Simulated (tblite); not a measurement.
Species: C₆H₉FSeSi.
SMILES with atom numbers: `[CH:1]#[C:2][CH2:3]/[CH:4]=[C:5](/[CH2:6][F:7])[SiH2:8][SeH:9]` (hydrogens: H10 on C1; H11, H12 on C3; H13 on C4; H14, H15 on C6; H16, H17 on Si8; H18 on Se9)

Computed with GFN2-xTB (tblite), gas phase: L-BFGS steps from a force-field or distance-geometry start until the largest atomic force falls under 0.01 eV/Å.

Step 123: E = -734.5982 eV
```
atom  x, y, z in Å  |  force x, y, z in eV/Å
C1      3.6112   -0.5239    0.5471   -0.047  -0.014   0.007
C2      2.4359   -0.7212    0.6525    0.044   0.009  -0.026
C3      1.0090   -0.9531    0.7563   -0.046  -0.001   0.001
C4      0.2575    0.3389    0.7760   -0.023   0.050  -0.020
C5     -0.6618    0.7139   -0.1080    0.003   0.015  -0.021
C6     -1.3467    2.0410    0.0438    0.003  -0.023   0.028
F7     -1.1974    2.8020   -1.0962   -0.002  -0.052   0.005
Si8    -1.1902   -0.2772   -1.6304    0.018   0.005   0.007
Se9    -2.1801   -2.2369   -0.8967    0.023  -0.011  -0.007
H10     4.6442   -0.3740    0.4567    0.037   0.029   0.008
H11     0.8093   -1.4941    1.6856    0.006  -0.047   0.064
H12     0.6888   -1.5771   -0.0799   -0.014  -0.039  -0.052
H13     0.5085    0.9944    1.6030    0.028   0.015   0.020
H14    -2.4252    1.9173    0.1908   -0.053  -0.020  -0.032
H15    -0.9356    2.6265    0.8720    0.049   0.023  -0.001
H16    -2.2109    0.4556   -2.3743    0.031  -0.023  -0.013
H17    -0.0533   -0.6880   -2.4546   -0.029   0.036   0.007
H18    -1.7719   -3.0379   -2.0143   -0.027   0.049   0.024
```

Step 124: E = -734.5995 eV
```
atom  x, y, z in Å  |  force x, y, z in eV/Å
C1      3.6163   -0.4984    0.5534   -0.036  -0.018   0.009
C2      2.4436   -0.7121    0.6555    0.044   0.020  -0.024
C3      1.0179   -0.9528    0.7555   -0.029  -0.007  -0.005
C4      0.2610    0.3353    0.7771   -0.015   0.038  -0.015
C5     -0.6575    0.7053   -0.1095   -0.015   0.056  -0.021
C6     -1.3433    2.0320    0.0445   -0.020   0.004   0.028
F7     -1.1756    2.8037   -1.0869   -0.015  -0.071   0.031
Si8    -1.1818   -0.2866   -1.6333    0.022  -0.018   0.032
Se9    -2.1918   -2.2313   -0.8821    0.048  -0.038  -0.077
H10     4.6482   -0.3375    0.4677    0.030   0.025   0.006
H11     0.8192   -1.4997    1.6809    0.002  -0.051   0.077
H12     0.7021   -1.5732   -0.0849   -0.014  -0.051  -0.056
H13     0.5072    0.9930    1.6045    0.028  -0.002   0.008
H14    -2.4245    1.9101    0.1773   -0.030  -0.019  -0.052
H15    -0.9435    2.6099    0.8847    0.047   0.008  -0.027
H16    -2.1919    0.4497   -2.3875    0.027  -0.018  -0.015
H17    -0.0448   -0.7146   -2.4496   -0.034   0.044   0.012
H18    -1.8698   -3.0265   -2.0379   -0.039   0.098   0.089
```

Step 125: E = -734.5996 eV
```
atom  x, y, z in Å  |  force x, y, z in eV/Å
C1      3.6081   -0.4549    0.5586   -0.044  -0.023   0.021
C2      2.4420   -0.7080    0.6529    0.129   0.055  -0.010
C3      1.0190   -0.9639    0.7534    0.034  -0.031  -0.017
C4      0.2632    0.3230    0.7828   -0.043   0.003  -0.035
C5     -0.6484    0.6895   -0.1121   -0.033   0.132   0.014
C6     -1.3285    2.0180    0.0471   -0.067   0.017   0.020
F7     -1.1636    2.7873   -1.0846   -0.018  -0.028  -0.017
Si8    -1.1669   -0.2931   -1.6450    0.022  -0.069   0.114
Se9    -2.2137   -2.2158   -0.8735    0.013   0.154   0.149
H10     4.6370   -0.2621    0.4851   -0.026  -0.002  -0.004
H11     0.8264   -1.5239    1.6713   -0.008  -0.045   0.094
H12     0.7037   -1.5734   -0.0947   -0.011  -0.068  -0.055
H13     0.5032    0.9826    1.6121    0.021  -0.051  -0.024
H14    -2.4096    1.9068    0.1903   -0.036  -0.046  -0.069
H15    -0.9211    2.5942    0.8839    0.068   0.018  -0.009
H16    -2.1610    0.4422   -2.4165    0.001   0.016  -0.026
H17    -0.0299   -0.7400   -2.4504   -0.023   0.035   0.013
H18    -1.9686   -3.0022   -2.0312    0.022  -0.066  -0.159
```

**Question.** Estimate the geometry and energy of step 126. (The exact step hangs on the optimiser's Hessian estimate; all steps are aligned on step 125, rigid shifts and turns removed.)

**Answer.** E = -734.6021 eV, largest force 0.102 eV/Å
```
atom  x, y, z in Å  |  force x, y, z in eV/Å
C1      3.6111   -0.4500    0.5617   -0.020  -0.021   0.016
C2      2.4454   -0.7025    0.6574    0.065   0.038  -0.014
C3      1.0223   -0.9628    0.7545    0.031  -0.029  -0.014
C4      0.2625    0.3227    0.7826   -0.028  -0.009  -0.027
C5     -0.6491    0.6905   -0.1121   -0.021   0.097   0.025
C6     -1.3286    2.0191    0.0471   -0.053   0.028   0.015
F7     -1.1580    2.7890   -1.0842   -0.025  -0.036   0.002
Si8    -1.1682   -0.2981   -1.6412    0.014  -0.040   0.086
Se9    -2.2110   -2.2201   -0.8671    0.051   0.014  -0.056
H10     4.6398   -0.2592    0.4852   -0.008   0.007   0.001
H11     0.8306   -1.5238    1.6734   -0.010  -0.029   0.058
H12     0.7128   -1.5733   -0.0959   -0.011  -0.057  -0.028
H13     0.5023    0.9812    1.6126    0.021  -0.040  -0.022
H14    -2.4107    1.9068    0.1846   -0.023  -0.031  -0.062
H15    -0.9222    2.5950    0.8861    0.043  -0.004  -0.036
H16    -2.1610    0.4384   -2.4167    0.020  -0.003  -0.007
H17    -0.0299   -0.7465   -2.4447   -0.027   0.041   0.012
H18    -1.9969   -3.0001   -2.0539   -0.020   0.073   0.052
```

The energy changes by -0.0025 eV. The first-order estimate −F·Δx gives -0.0048 eV and the mean of the old and new forces, exact on a quadratic surface, -0.0025 eV. The step makes an angle of 75° with the force vector and moves no atom by more than 0.036 Å.

What follows is the cost of the whole relaxation. On one thread of an Arm Neoverse N1, shared host with 64 logical CPUs at a one-minute load of 60, this took 2.9 s of wall time.
